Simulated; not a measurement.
Computed with an electronic-structure code on PBE0-D4/def2-TZVP structures; ΔE is electronic, products minus reactants. CCSD(T)/CBS is the MP2 limit (def2-TZVPP, def2-QZVPP) plus CCSD(T) − MP2 in def2-TZVPP, frozen cores. This one scheme is used for every species. Functionals use def2-TZVPP. Each species was taken in one conformer, which may not be the lowest.

Consider the ligand exchange at the Si–C bond: `FC[SiH2]F` + `C#CO` → `C#CO[SiH2]F` + `CF`.

```csv
level,ΔE (kJ/mol),difference from CCSD(T)/CBS
LDA (SPW92),-108.7,18.6
revPBE-D4,-109.5,17.8
r2SCAN-D4,-122.5,4.8
B97M-V,-125.3,2.0
CAM-B3LYP-D4,-126.5,0.8
ωB97X-V,-121.1,6.2
B2PLYP,-128.4,-1.1
PBE-QIDH,-125.3,2.0
BLYP,-118.8,8.5
r2SCAN,-122.2,5.1
HF/def2-SVP,-126.7,0.6
MP2/def2-SVP,-123.2,4.1
MP2/def2-TZVPP,-133.1,-5.8
HF/def2-QZVPP,-143.2,-15.9
MP2/def2-QZVPP,-133.5,-6.2
SCS-MP2/def2-QZVPP,-134.4,-7.1
CCSD(T)/CBS,-127.3,0
```

Largest T1 diagnostic among the species: 0.013.

At CCSD(T), def2-SVP lies +9.0 kJ/mol from the extrapolated value and def2-TZVPP −0.5 kJ/mol. In def2-TZVPP, CCSD(T) changes the Hartree–Fock value by +13.5 kJ/mol (the triples alone add +1.4 kJ/mol) and MP2 changes it by +8.2 kJ/mol. From PBE to PBE0 (25 % exact exchange), in def2-TZVPP and without D4, ΔE moves by −6.3 kJ/mol.

CCSD(T)/CBS has its own doubt, a few kJ/mol and more with outer-core shells, so smaller differences from it don't rank the levels.

Wall times of runs on species here (5 to 8 atoms): revPBE-D4/def2-TZVPP single point (4 runs), 0.4 to 10 s each; PBE0-D4/def2-TZVP vibrational analysis (4 runs), 7.5 s to 4.3 min each. They ran on 2 to 4 threads of various Arm Neoverse and Intel Xeon processors (where recorded). Some hosts were shared with other jobs. The program was a development build.
